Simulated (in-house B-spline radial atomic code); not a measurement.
Response and correlation of At VI (At5+)

Closed shell [Xe] 4f14 5d10 6s2. Computed with a B-spline radial code for spherical atoms: Dirac-Hartree-Fock, relativistic RPA (time-dependent Dirac-Hartree-Fock) for the response and second-order many-body perturbation theory for correlation, no-pair Dirac-Coulomb Hamiltonian, finite nucleus.

Command:
```bash
python run_mb.py task.json out
```
Settings (nuclear radius in fm, box in bohr, cutoff in hartree):
```
basis_form          2
Z                   85
core_configuration  [Xe] 4f14 5d10 6s2
rms_radius          5.53912
mass_number         210
speed_of_light      137.036
box_radius          10.732
lmax                7
intervals           61
virtual_cutoff      180625.0
```

Time taken, with all properties: 23 s on 1 thread of Arm Neoverse V1, on a shared host.

```
multipole (bohr³, bohr⁵, bohr⁷)  uncoupled  coupled RPA
                         dipole     7.2536       6.5562
                     quadrupole     9.9008            ?
                       octupole     46.406       56.758
```

Task: What is the coupled quadrupole polarisability?

Result: 11.668 atomic units, +18 % against the uncoupled value.

Task: Which subshells carry the dipole polarisability?

Result: 6s1/2 85.5 %, 5d5/2 9.1 %, 5d3/2 5.6 %.

Task: What does the dipole shielding factor come to?

Result: The dipole shielding factor is 0.939, against the exact N/Z = 80/85 = 0.941 of the non-relativistic theorem.

Dipole polarisability at imaginary frequency:

| u (Eh) | α(iu) (bohr³) |
| --- | --- |
| 0 | 6.556 |
| 0.294 | 5.646 |
| 0.735 | 3.757 |
| 1.47 | 2.246 |
| 2.2 | 1.561 |
| 2.94 | 1.151 |
| 4.41 | 0.7003 |
| 5.88 | 0.4713 |
| 7.35 | 0.3411 |
| 10.3 | 0.2066 |
| 14.7 | 0.1211 |
| 22 | 0.06573 |
| 29.4 | 0.04185 |
| 44.1 | 0.02167 |
| 73.5 | 0.008988 |
| 147 | 0.002516 |

Task: What dispersion coefficients follow for two such ions (the dispersion part alone)?

Result: C6 = (3/π)∫α(iu)²du = 32.03 hartree·bohr⁶ and C8 = 353 hartree·bohr⁸.

Lowest J = 1 odd-parity excitations:

| energy (eV) | oscillator strength | leading channel | weight |
| --- | --- | --- | --- |
| 10.277 | 0.0963 | 6s1/2 → p1/2 | 0.925 |
| 17.947 | 1.63 | 6s1/2 → p3/2 | 0.895 |
| 40.531 | 0.0579 | 6s1/2 → p1/2 | 0.971 |
| 42.299 | 0.0122 | 5d3/2 → p1/2 | 0.629 |
| 42.364 | 0.135 | 6s1/2 → p3/2 | 0.861 |
| 43.879 | 0.982 | 5d5/2 → p3/2 | 0.723 |
| 47.488 | 0.132 | 5d3/2 → p3/2 | 0.948 |
| 52.468 | 0.0225 | 6s1/2 → p1/2 | 0.992 |

For an outer ns² shell RPA puts the lowest triplet far too low, and second order misses the ns²-np² near-degeneracy.

Second-order correlation energy by the highest angular momentum of the excited pair (hartree): s -0.03473, p -0.3193, d -0.8271, f -1.861, g -1.507, h -0.5477, i -0.2524, k -0.1271.

Task: What is the second-order correlation energy at the partial-wave limit?

Result: The listed waves sum to -5.4758 hartree; extrapolating the increments as (l + 1/2)⁻⁴ gives -5.7357 hartree, -1.95 eV per electron.
